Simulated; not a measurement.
Neutral roentgenium inside a hard spherical wall (all orbitals vanish at R), configuration held at [Rn] 5f14 6d10 7s1 and not refilled when levels cross. All-electron calculation, scalar-relativistic Kohn-Sham, r2SCAN, spin-polarised, spherical densities, finite nucleus; open shells are filled with parallel spins first (spin-orbit coupling, left out, can overturn this in heavy ions); meta-GGA in the generalised Kohn-Sham scheme; Fermi nuclear charge, rms radius 6.05 fm (estimated from 0.836 A^(1/3) + 0.57 fm). Program: a radial shooting solver on a logarithmic mesh with Libxc functionals. Eigenvalues in eV for spin up, with the zero of energy where the potential of the charges vanishes at infinity; a dash marks a level that is unbound or too diffuse for the functional's potential to be trusted. A positive occupied level is held by the wall or, in an anion where self-interaction has pushed it up, behind a barrier. The pressure on the wall is -dE/dV.

R (bohr)  E (hartree)  kinetic (hartree)    e(5f)    e(6p)   e(7s)   e(6d)  e(7p, empty)  e(7d, empty)  pressure (GPa)
free      -45787.0757          60120.121  -63.988  -57.392  -9.055  -6.772             -             -               0
6         -45787.0611          60120.248  -63.439  -56.864  -8.619  -6.310         1.426        11.298            1.47
5         -45787.0053          60120.634  -62.193  -55.695  -7.527  -5.278         4.075        18.129            10.5
4         -45786.7127          60122.290  -58.231  -52.102  -3.513  -1.946        11.877        33.790            89.4
2.5       -45781.0418          60147.664  -29.759  -27.861  41.144  26.533        82.225        135.98            4870
2         -45767.4988          60203.837    3.804    3.554  117.69  68.857        186.75        265.52           29200
1.5       -45705.2697          60441.760   91.190   110.03  373.63  210.43        501.42        624.65          270000

Cost: 7 timed runs behind this took 0.32 to 0.37 s of wall time each (median 0.34 s), on one thread (processor not recorded).
